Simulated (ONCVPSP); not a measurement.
BLYP ONCV dataset for Fm, scalar-relativistic all-electron reference.

The input file (ONCVPSP 4.0.1):

```
# ATOM AND REFERENCE CONFIGURATION
# atsym  z   nc   nv     iexc    psfile
  Fm 100.00   16    3  -106131      upf
#
#   n    l    f
    1    0    2.00
    2    0    2.00
    2    1    6.00
    3    0    2.00
    3    1    6.00
    3    2   10.00
    4    0    2.00
    4    1    6.00
    4    2   10.00
    4    3   14.00
    5    0    2.00
    5    1    6.00
    5    2   10.00
    5    3   11.00
    6    0    2.00
    6    1    6.00
    6    2    1.00
    7    0    1.50
    7    1    0.50
#
# PSEUDOPOTENTIAL AND OPTIMIZATION
# lmax
    2
#
#   l,   rc,      ep,       ncon, nbas, qcut
    0    2.35    0.00    5   10    2.70
    1    3.75    0.00    5   10    2.10
    2    3.85    0.00    3    8    4.80
#
# LOCAL POTENTIAL
# lloc, lpopt,  rc(5),   dvloc0
    0    5    2.35    0.00
#
# VANDERBILT-KLEINMAN-BYLANDER PROJECTORs
# l, nproj, debl
    0    0    1.10
    1    2    1.20
    2    3    3.80
#
# MODEL CORE CHARGE
# icmod, fcfact, rcfact
    3    5.75    1.55
#
# LOG DERIVATIVE ANALYSIS
# epsh1, epsh2, depsh
   -2.00    5.00    0.02
#
# OUTPUT GRID
# rlmax, drl
    6.00    0.01
#
# TEST CONFIGURATIONS
# ncnf
    4
# nvcnf
#   n    l    f
    3
    6    2    1.00
    7    0    2.00
    7    1    0.00
#
    3
    6    2    1.00
    7    0    1.00
    7    1    0.00
#
    3
    6    2    1.00
    7    0    0.00
    7    1    0.00
#
    3
    6    2    1.00
    7    0    1.00
    7    1    1.00
#
```

Command:

```bash
oncvpsp.x < Fm.dat > Fm.out
```

Resulting log (shortened: citation, most of the input echo, consistency checks and plot data are left out):

```
ONCVPSP  (Optimized Norm-Conservinng Vanderbilt PSeudopotential)
scalar-relativistic version 4.0.1

#   n    l    f        energy (Ha)
    1    0    2.00    -5.2555749E+03
    2    0    2.00    -1.0156697E+03
    2    1    6.00    -8.1409828E+02
    3    0    2.00    -2.6319261E+02
    3    1    6.00    -2.0837639E+02
    3    2   10.00    -1.6732775E+02
    4    0    2.00    -7.0324832E+01
    4    1    6.00    -5.2513464E+01
    4    2   10.00    -3.6876659E+01
    4    3   14.00    -2.1061623E+01
    5    0    2.00    -1.6318316E+01
    5    1    6.00    -1.0607663E+01
    5    2   10.00    -5.2477373E+00
    5    3   11.00    -3.8009060E-01
    6    0    2.00    -2.3887334E+00
    6    1    6.00    -1.0608326E+00
    6    2    1.00    -7.9083891E-02
    7    0    1.50    -1.9677459E-01
    7    1    0.50    -5.0577456E-02

Reference configufation results
  iterations    37
  all-electron total energy (Ha)   -3.47347634D+04

Begin loop to  construct optimized pseudo wave functions
and semi-local pseudopoentials for all angular momenta

Calculating optimized projector #   1

 for l=   0

    Fraction of norm inside rc  0.144765
    Optimizing pswf for qcut=   2.70 a_B^-1,  ecut=   3.64 Ha

optimize: ERROR ps0norm > uunorm, code will stop
```

The run stopped because the continuity conditions at rc already need more norm inside rc than the all-electron wave has, so norm conservation cannot be met.

The run took about 0.68 s on one core of a shared server CPU.
